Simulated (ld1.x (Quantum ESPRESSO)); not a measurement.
# PBE TM dataset for arsenic, scalar-relativistic all-electron reference.

As, norm-conserving Troullier–Martins (Kleinman–Bylander form), made with ld1.x (Quantum ESPRESSO) 7.5 (PBE, scalar-relativistic). Core [Ar], reference 3d10 4s2 4p1 (charge +2). Waves: 4s (bound): rc 1.25 bohr; 3d (bound): rc 0.75 bohr; 4p (bound): rc 1.45 bohr. Local part: the p channel. Core correction: none.

All-electron outer shells of the reference configuration (PBE, scalar-relativistic, ld1.x):

```
shell  level (eV)  outermost node (bohr)  outermost maximum (bohr)
   3p     -155.03                   0.22                      0.52
   3d      -61.94                      –                      0.47
   4s      -33.45                   0.73                      1.57
   4p      -22.67                   0.77                      1.83
```

Task: Does this generation succeed?

Result: No. ld1.x (Quantum ESPRESSO) 7.5 stopped with "run_pseudo: Errors in PS-KS equation": the pseudo-atom solver did not find the valence states with the expected number of nodes, which is the usual sign of a ghost state.

Cost: the run behind this lasted 0.29 s of wall time on one thread (processor not recorded).
